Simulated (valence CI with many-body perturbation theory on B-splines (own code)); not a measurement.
# Cf LIX: one-electron terms

Level of theory: configuration interaction combined with many-body perturbation theory (CI+MBPT): four valence electrons over a frozen Dirac-Fock core [Kr], radial functions for each j: 7 s, 7 p, 8 d, 6 f, 4 g, 1 h, with the one-electron correlation potential Σ1, the two-electron term Σ2, the three-electron term Σ3, Breit, model QED; selected CI, second order for the rest, scaled by the run's own slope (own B-spline code, finite nucleus).

The last digits are not significant, and no measured levels were compared; by estimate large intervals hold to a few tenths of a per cent, small ones and those within an open d or f shell to about a per cent. Excitations out of the core, of the other parity, are not computed and may begin above about 204 eV (a cautious bound); beyond it only levels of the ground parity were kept, without lifetimes.

These are the spectroscopic orbitals of the CI (the correlating ones are not listed), shaped by the core and the other valence electrons. h is the expectation value of the core's Dirac-Fock operator, without the valence repulsion; Σ1 is computed up to l = 3 at one energy for each symmetry, that of its lowest orbital but kept below the first core excitation, so for empty shells it is not the orbital's own correlation shift; Breit and QED include the response of the core.

| Orbital | h (hartree) | Σ1 (cm⁻¹) | Breit (cm⁻¹) | QED (cm⁻¹) | ⟨r⟩ (bohr) |
| --- | --- | --- | --- | --- | --- |
| 5s1/2 | -103.85 | -13282 | 19030 | 14170 | 0.4613 |
| 6s1/2 | -68.196 | -5371 | 10046 | 7648 | 0.7015 |
| 7s1/2 | -48.246 | -2827 | 5841 | 4557 | 0.9935 |
| 5p1/2 | -100.69 | -13877 | 29080 | 2002 | 0.4611 |
| 6p1/2 | -66.472 | -5768 | 15709 | 1105 | 0.7050 |
| 7p1/2 | -47.203 | -3077 | 9147 | 667 | 1.001 |
| 5p3/2 | -93.638 | -10895 | 14384 | 2588 | 0.4984 |
| 6p3/2 | -62.664 | -4796 | 7997 | 1455 | 0.7494 |
| 7p3/2 | -44.911 | -2626 | 5530 | 887 | 1.053 |
| 4d3/2 | -146.97 | -25948 | 29225 | -1966 | 0.2779 |
| 5d3/2 | -88.956 | -12960 | 13189 | -706 | 0.4897 |
| 6d3/2 | -60.094 | -6005 | 7216 | -366 | 0.7502 |
| 4d5/2 | -143.84 | -24250 | 18467 | -446 | 0.2854 |
| 5d5/2 | -87.518 | -12561 | 8477 | -43.0 | 0.4987 |
| 6d5/2 | -59.3 | -5769 | 4686 | -5.7 | 0.7610 |
| 4f5/2 | -132.85 | -50462 | 11065 | -2108 | 0.2564 |
| 5f5/2 | -82.705 | -12743 | 4981 | -815 | 0.4787 |
| 4f7/2 | -131.89 | -41612 | 4260 | -1420 | 0.2596 |
| 5f7/2 | -82.242 | -11926 | 2021 | -503 | 0.4822 |
| 5g7/2 | -78.623 |  | 173 | -416 | 0.4407 |
| 5g9/2 | -78.441 |  | -668 | -276 | 0.4426 |

Among the shells of the start configuration 4d4, Σ1 is largest in size for 4d3/2, where it is 0.080 % of h.

Lowest root of each symmetry, sizes in configuration state functions:

```csv
J,Parity,Roots,Reference,Variational,Second order,Change by selected CI (cm⁻¹),Change by second order (cm⁻¹)
0,even,5,38,5762,13437,-6431,-1
1,even,4,76,11371,41917,-5369,-5
2,even,8,121,17909,78403,-6758,-7
3,even,6,120,18147,74419,-6855,-8
4,even,7,120,18296,75672,-6455,-7
5,even,2,86,13238,71031,-5976,-9
6,even,2,66,10621,58173,-6329,-7
1,odd,2,98,13985,47963,-9155,-6
2,odd,3,140,20747,87056,-7215,-7
3,odd,3,155,23811,104426,-8065,-9
4,odd,3,144,22536,109639,-6040,-7
5,odd,2,116,19495,57509,-6632,-14
```

Cost: the run behind this took 68 s (wall time) on one thread of Intel Xeon at 2.3 GHz. The host was shared, so the time is rough.
